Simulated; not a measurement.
Results of a calculation; reference values are marked as such.
Mc, configuration [Rn] 5f14 6d10 7s2 7p3 (a chosen configuration; the ground configuration is not known). Level of theory: Dirac Kohn-Sham, LDA (Slater exchange, Perdew-Wang correlation), spin-unpolarised, spherical densities, finite nucleus; open shells fill j = l - 1/2 first; Fermi nuclear charge, rms radius 6.1 fm (estimated from 0.836 A^(1/3) + 0.57 fm) (a radial shooting solver on a logarithmic mesh with Libxc functionals).

Normalised radial functions P(r) = r R(r) (large component), r in bohr:

```
   r/bohr * 7s1/2 (the largest magnitude, 0.744, reaches the edge; | marks zero)
 0.001609                             |  *
 0.002642                             |  *
 0.004304                             |  *
 0.007011                             |*
  0.01142                            *|
  0.01861                         *   |
  0.03056                          *  |
  0.04978                             | *
  0.08109                             |    *
   0.1321                         *   |
   0.2169                         *   |
   0.3534                             |          *
   0.5757                   *         |
   0.9378                       *     |
     1.54                             |                          *
    2.509                             |                      *
    4.087                             |     *
    6.658                             *
    10.93                             *
```

7s1/2: eigenvalue -16.896 eV, 6 radial nodes at r = 0.00946, 0.0423, 0.111, 0.239, 0.482, 1.02 bohr, <r> = 2.09 bohr, 90 % of the charge inside 3.03 bohr.

Timing: the run behind this took 0.21 s of wall time on one thread (processor not recorded).
